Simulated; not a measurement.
Reactions of CH6BFSn (`[BH2][SnH2][CH2]F`).

Isolated molecules relaxed with PBE0-D4/def2-TZVP; ΔE leaves out vibrations. CCSD(T)/CBS is the MP2 limit (def2-TZVPP, def2-QZVPP) plus CCSD(T) − MP2 in def2-TZVPP, frozen cores. This one scheme is used for every species. Functionals use def2-TZVPP. Elements past krypton have def2 core potentials. For As, Ge, Sn outer-core shells are correlated without core-valence functions, which leaves a few kJ/mol of doubt a bond. Scalar relativity is left out up to krypton. One conformer a species, not always the lowest. Close contacts that the SMILES don't draw, and that count in the energies: H···B 1.36 Å in `B[As](C)[SiH3]`; Cl···B 2.10 Å in `[BH2][SnH2][CH2]Cl`.

```
                                                                              reaction  r2SCAN-D4 (eV)  ωB97M-V (eV)  CCSD(T)/CBS(def2) (eV)
                             `[BH2][SnH2][CH2]F` + `BC=C` → `B/C=C/B` + `F[CH2][SnH3]`           -0.27         -0.26                   -0.20
             `[BH2][SnH2][CH2]F` + `O[SiH2][GeH3]` → `BO[SiH2][GeH3]` + `F[CH2][SnH3]`           -1.62         -1.63                   -1.54
              `[BH2][SnH2][CH2]F` + `C[AsH][SiH3]` → `B[As](C)[SiH3]` + `F[CH2][SnH3]`           -0.75         -0.59                   -0.55
`[BH2][SnH2][CH2]F` + `[CH3][GeH]([NH2])[F]` → `B[NH][GeH]([CH3])[F]` + `F[CH2][SnH3]`           -1.61         -1.62                   -1.54
                               `[BH2][SnH2][CH2]F` + `N#CO` → `BOC#N` + `F[CH2][SnH3]`           -1.43         -1.45                   -1.39
   `[BH2][SnH2][CH2]F` + `F[SiH2]C(F)[SiH3]` → `F[CH2][SnH2][F]` + `BC([SiH3])[SiH2]F`           -2.51         -2.47                   -2.50
                 `[BH2][SnH2][CH2]F` + `FC1N[SiH2]1` → `BN1[SiH2]C1F` + `F[CH2][SnH3]`           -1.54         -1.54                   -1.46
                    `[BH2][SnH2][CH2]F` + `CCl` → `[BH2][SnH2][CH2]Cl` + fluoromethane           -0.29         -0.24                   -0.27
```

Largest T1 diagnostic: 0.016, for `BOC#N`.

Wall times of runs on species here (4 to 13 atoms): PBE0-D4/def2-TZVPP single point (20 runs), 0.55 to 7 s each; B97M-V/def2-TZVPP single point (15 runs), 2.6 to 17 s each; wB97M-V/def2-TZVPP single point (20 runs), 2.5 to 21 s each; MP2/def2-QZVPP single point (17 runs), 7 to 43 s each; PBE0-D4/def2-TZVP relaxation (20 runs), 4.2 to 76 s each; PBE0-D4/def2-TZVP vibrational analysis (15 runs), 7.5 s to 4.8 min each. They ran on 2 to 4 threads of various AMD EPYC, Arm Neoverse and Intel Xeon processors (where recorded). Some hosts were shared, and the program was a development build.
